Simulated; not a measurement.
Program: an electronic-structure code.

input.yaml

```yaml
accuracy: low
crystal:
  lattice:
    - [0.0, 5.43, 5.43]
    - [5.43, 0.0, 5.43]
    - [5.43, 5.43, 0.0]
  atoms:
    - { symbol: Si, position: [0.04309432, -0.08700439, 0.04966054] }
    - { symbol: Si, position: [0.12149294, 0.09545313, 0.1626206] }
    - { symbol: Si, position: [0.08669558, -0.1047715, 0.54235872] }
    - { symbol: Si, position: [0.19490042, 0.03064321, 0.67512837] }
    - { symbol: Si, position: [0.01170321, 0.46658241, 0.04727042] }
    - { symbol: Si, position: [0.16270789, 0.53544594, 0.20384227] }
    - { symbol: Si, position: [0.07101781, 0.3944307, 0.58705942] }
    - { symbol: Si, position: [0.22063999, 0.52505874, 0.67488766] }
    - { symbol: Si, position: [0.47338851, 0.01524867, -0.00466484] }
    - { symbol: Si, position: [0.68875349, 0.0665639, 0.12527248] }
    - { symbol: Si, position: [0.56680561, -0.03540704, 0.48981325] }
    - { symbol: Si, position: [0.66816786, 0.03972823, 0.65952391] }
    - { symbol: Si, position: [0.53186231, 0.43596253, 0.03575754] }
    - { symbol: Si, position: [0.6677708, 0.62930434, 0.06423096] }
    - { symbol: Si, position: [0.48633896, 0.65706975, 0.43899152] }
    - { symbol: Si, position: [0.71503416, 0.58107209, 0.66033401] }
    - { symbol: P, position: [0.79143253, 0.33141808, 0.486682], spin: 1.0 }
magnetization:
  spin_polarized: true
basis:
  ecutwfc: 420.0
kpoints:
  mp_grid: { grid: [2, 2, 2] }
hamiltonian:
  xc: pbe
  dispersion: d3bj
  pseudopotentials: { kind: paw, paw: { folder: soft_1 } }
scf:
  occupations: { method: fermi_dirac, width: 0.02 }
  lower_state_search: "off"
  max_iter: 72
md:
  timestep: 6
  n_steps: 25
  ensemble: nvt_langevin
  temperature: 1260.0
  initial_velocities: maxwell_boltzmann
  seed: 763629
  temperature_schedule: [{ n_steps: 500, end_temperature: 100.0 }]
```

Command:

```bash
$ dft run input.yaml --threads 1 --pin off --max-ram 3072MiB --backend cpu --events-out ev --progress --plain --runs-dir out
```

Problem. What does the program answer?

Solution. The input was rejected before any iteration.

```
Error: invalid value for `md.temperature_schedule`: takes 500 steps (the sum of its n_steps), more than the run's md.n_steps: 25 — raise that, or shorten the schedule
```

Time and hardware: the PBE-D3(BJ) dynamics run behind this (17 atoms in its input) lasted 0.05 s of wall time on one thread of Arm Neoverse V1, with a peak memory of 0.057 GiB. The host was shared, so the time is rough. The program was a development build.
